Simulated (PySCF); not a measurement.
Molfile (atoms numbered from 1):
```
C8H16
     RDKit          3D

 24 24  0  0  0  0  0  0  0  0999 V2000
   -2.4677   -1.1214   -0.3057 C   0  0  0  0  0  0  0  0  0  0  0  0
   -1.1305   -0.5290    0.1141 C   0  0  2  0  0  0  0  0  0  0  0  0
   -1.2036    0.9914    0.2585 C   0  0  0  0  0  0  0  0  0  0  0  0
    0.1395    1.5986    0.6472 C   0  0  0  0  0  0  0  0  0  0  0  0
    1.2334    1.1997   -0.3383 C   0  0  0  0  0  0  0  0  0  0  0  0
    1.3505   -0.3200   -0.5055 C   0  0  1  0  0  0  0  0  0  0  0  0
    1.9740   -0.9938    0.7140 C   0  0  0  0  0  0  0  0  0  0  0  0
   -0.0181   -0.9102   -0.8649 C   0  0  0  0  0  0  0  0  0  0  0  0
   -3.2636   -0.8679    0.4121 H   0  0  0  0  0  0  0  0  0  0  0  0
   -2.7748   -0.7364   -1.2926 H   0  0  0  0  0  0  0  0  0  0  0  0
   -2.4169   -2.2191   -0.3792 H   0  0  0  0  0  0  0  0  0  0  0  0
   -0.8730   -0.9453    1.1061 H   0  0  0  0  0  0  0  0  0  0  0  0
   -1.9790    1.2633    0.9944 H   0  0  0  0  0  0  0  0  0  0  0  0
   -1.5320    1.4198   -0.7077 H   0  0  0  0  0  0  0  0  0  0  0  0
    0.0612    2.6967    0.6997 H   0  0  0  0  0  0  0  0  0  0  0  0
    0.4103    1.2659    1.6645 H   0  0  0  0  0  0  0  0  0  0  0  0
    1.0018    1.6457   -1.3220 H   0  0  0  0  0  0  0  0  0  0  0  0
    2.2044    1.6212   -0.0286 H   0  0  0  0  0  0  0  0  0  0  0  0
    2.0258   -0.5098   -1.3582 H   0  0  0  0  0  0  0  0  0  0  0  0
    2.9749   -0.5841    0.9221 H   0  0  0  0  0  0  0  0  0  0  0  0
    1.3699   -0.8586    1.6242 H   0  0  0  0  0  0  0  0  0  0  0  0
    2.0828   -2.0778    0.5525 H   0  0  0  0  0  0  0  0  0  0  0  0
    0.0543   -2.0090   -0.9404 H   0  0  0  0  0  0  0  0  0  0  0  0
   -0.3083   -0.5518   -1.8700 H   0  0  0  0  0  0  0  0  0  0  0  0
  1  2  1  0
  2  3  1  0
  3  4  1  0
  4  5  1  0
  5  6  1  0
  6  7  1  0
  6  8  1  0
  8  2  1  0
  1  9  1  0
  1 10  1  0
  1 11  1  0
  2 12  1  1
  3 13  1  0
  3 14  1  0
  4 15  1  0
  4 16  1  0
  5 17  1  0
  5 18  1  0
  6 19  1  6
  7 20  1  0
  7 21  1  0
  7 22  1  0
  8 23  1  0
  8 24  1  0
M  END
```

No solvent model, relativity neglected, one conformer, fast rotation and ring inversion assumed for equivalent nuclei. Coordinates at the PBE0-D3(BJ)/def2-SVP level; NMR shieldings at PBE/pcSseg-1/GIAO; PySCF 2.14.

δ = σ(ref) − σ, references computed at the same level: 13C and 1H vs TMS.

```json
{"atoms": "H12/H19", "nucleus": "1H", "count": "2", "δ (ppm)": "1.68"}
{"atoms": "C8", "nucleus": "13C", "count": "1", "δ (ppm)": "45.2"}
{"atoms": "H14/H18", "nucleus": "1H", "count": "2", "δ (ppm)": "1.09"}
{"atoms": "H15/H16", "nucleus": "1H", "count": "2", "δ (ppm)": "1.53"}
{"atoms": "H9/H10/H11/H20/H21/H22", "nucleus": "1H", "count": "6", "δ (ppm)": "?"}
{"atoms": "H23/H24", "nucleus": "1H", "count": "2", "δ (ppm)": "1.25"}
{"atoms": "H13/H17", "nucleus": "1H", "count": "2", "δ (ppm)": "?"}
{"atoms": "C4", "nucleus": "13C", "count": "1", "δ (ppm)": "24.5"}
{"atoms": "C3/C5", "nucleus": "13C", "count": "2", "δ (ppm)": "38.0"}
{"atoms": "C1/C7", "nucleus": "13C", "count": "2", "δ (ppm)": "?"}
{"atoms": "C2/C6", "nucleus": "13C", "count": "2", "δ (ppm)": "31.3"}
```

Q: Complete the table.

A: 
- C1/C7: 22.8 ppm, methyl carbon; a saturated carbon with 1 carbon neighbour and no heteroatom attached
- H13/H17: 1.53 ppm, hydrogen on an sp3 CH2 in a ring; far from electronegative atoms and π systems
- H9/H10/H11/H20/H21/H22: 0.95 ppm, hydrogen on a methyl carbon; far from electronegative atoms and π systems

Shifts are as computed. Against solution values, carbons near 30 ppm lie about +2 ppm off and those near 130 ppm about +2 ppm. Of 1211 compounds with measured shifts, 218 miss one by over three times the rms of a fit or turn the order of signals round; such compounds aren't used in these exercises.

The PBE/pcSseg-1 NMR shielding run behind this (24 atoms in its input) took 62 s of wall time on one thread (processor not recorded).
